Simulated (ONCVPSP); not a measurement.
**Scattering properties, ONCV potential for selenium (Se)**

```
Element                 : selenium (Se)
Generator               : ONCVPSP 4.0.1
Type                    : optimised norm-conserving Vanderbilt (ONCV)
Functional              : PW91
Relativity              : fully relativistic
Frozen core             : [Ne]
Valence charge          : 24
Reference configuration : 3s2 3p6 3d10 4s2 4p4
Partial waves           : 3s+4s: rc 0.90 bohr, ncon 5, nbas 9, qcut 12.9 1/bohr, 2 projectors; 3p+4p: rc 0.95 bohr, ncon 5, nbas 10, qcut 16.1 1/bohr, 2 projectors; 3d: rc 1.05 bohr, ncon 4, nbas 8, qcut 15.9 1/bohr, 2 projectors, debl 1.4 Ha
Local potential         : polynomial inside 0.65 bohr (lpopt 4, dvloc0 0 Ha)
Core correction         : Teter function, fcfact 5.75, rcfact 1.6
```

Open shells are filled in proportion to 2j + 1.

In the d channel the program set the typed energies aside and used -1.942, 0.250 Ha (j = l + 1/2; the other j can differ).

The phase is arctan(r·R′/R) of the radial function R(r), unwrapped; energies in Ha, scanned from -9 to 5 Ha. A pole is an energy at which the radial function vanishes at the test radius. The pseudo phase is shifted by a multiple of π to meet the all-electron one at the reference energy, and phase errors are pseudo minus all-electron; the curves can meet again beyond the range given. Levels narrower than the energy grid can be missing from the lists of poles.

| channel | radius (bohr) | reference energy (Ha) | poles, all-electron | poles, pseudo | unbroken range about the reference energy with phases within 0.05 rad | phase error 1 Ha above the reference energy (rad) |
| --- | --- | --- | --- | --- | --- | --- |
| s | 0.91 | -0.64 | -6.16 | -6.16 | the whole range | +0.000 |
| p3/2 | 0.96 | -0.24 | -4.17 | -4.17 | the whole range | +0.000 |
| p1/2 | 0.96 | -0.25 | -4.48 | -4.48 | the whole range | +0.000 |
| d5/2 | 1.07 | -1.94 | -1.06 | -1.06 | the whole range | +0.000 |
| d3/2 | 1.07 | -1.97 | -1.11 | -1.11 | the whole range | +0.000 |

Phases in the p1/2 channel:

```json
{"E (Ha)": "-8.96", "all-electron": "0.917", "pseudo": "0.917"}
{"E (Ha)": "-8.24", "all-electron": "0.695", "pseudo": "0.695"}
{"E (Ha)": "-7.52", "all-electron": "0.205", "pseudo": "0.205"}
{"E (Ha)": "-6.80", "all-electron": "-0.622", "pseudo": "-0.622"}
{"E (Ha)": "-6.08", "all-electron": "-1.166", "pseudo": "-1.166"}
{"E (Ha)": "-5.36", "all-electron": "-1.414", "pseudo": "-1.414"}
{"E (Ha)": "-4.64", "all-electron": "-1.548", "pseudo": "-1.548"}
{"E (Ha)": "-3.92", "all-electron": "-1.636", "pseudo": "-1.636"}
{"E (Ha)": "-3.20", "all-electron": "-1.703", "pseudo": "-1.703"}
{"E (Ha)": "-2.48", "all-electron": "-1.761", "pseudo": "-1.761"}
{"E (Ha)": "-1.76", "all-electron": "-1.815", "pseudo": "-1.815"}
{"E (Ha)": "-1.04", "all-electron": "-1.872", "pseudo": "-1.872"}
{"E (Ha)": "-0.32", "all-electron": "-1.935", "pseudo": "-1.935"}
{"E (Ha)": "0.40", "all-electron": "-2.010", "pseudo": "-2.010"}
{"E (Ha)": "1.12", "all-electron": "-2.105", "pseudo": "-2.105"}
{"E (Ha)": "1.84", "all-electron": "-2.234", "pseudo": "-2.234"}
{"E (Ha)": "2.56", "all-electron": "-2.415", "pseudo": "-2.415"}
{"E (Ha)": "3.28", "all-electron": "-2.676", "pseudo": "-2.676"}
{"E (Ha)": "4.00", "all-electron": "-3.028", "pseudo": "-3.028"}
{"E (Ha)": "4.72", "all-electron": "-3.418", "pseudo": "-3.419"}
```

Run time: the ONCVPSP run behind this needed 7.8 s of wall time on one thread (processor not recorded).
